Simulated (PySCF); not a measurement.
C$_{2}$H$_{7}$BCl$_{2}$O (SMILES COC.ClBCl), singlet, at a GFN2-xTB geometry.

Here is a job for PySCF.
```python
from pyscf import gto, scf, solvent

mol = gto.M(
    atom='''
B    -0.35312927    0.17056946    0.66519594
H    -0.96352589   -0.23352411    1.59116942
Cl    0.95636370    1.32317402    1.12767853
Cl   -1.42130940    0.79026756   -0.67948679
C     1.25768868   -0.80448424   -1.07851363
O     0.42578588   -1.11486999    0.04386230
C    -0.45272630   -2.20141183   -0.24424866
H     0.65155146   -0.50770867   -1.93754606
H     1.90022948    0.02261953   -0.78029862
H     1.86073891   -1.68055737   -1.31812451
H     0.14099387   -3.05574433   -0.57149466
H    -1.17412025   -1.92158249   -1.01614148
H    -0.98220553   -2.45052042    0.67287216
''',
    basis='6-31g',
    verbose=4,
)

mf = scf.RHF(mol)
mf = mf.PCM()
mf.with_solvent.method = 'C-PCM'
mf.with_solvent.eps = 8.93
mf.kernel()
mf.analyze()
```

Task: Estimate the dipole moment that PySCF with HF/6-31G, C-PCM(dichloromethane) returns for this input.

Result: 7.94 D

Task: What nuclear repulsion energy does HF/6-31G, C-PCM(dichloromethane) give?

Result: 376.6599 Eh

Task: What HOMO-LUMO gap does HF/6-31G, C-PCM(dichloromethane) give?

Result: 17.59 eV

Task: Roughly what does it cost on one core?

Result: very roughly 29 core-seconds.
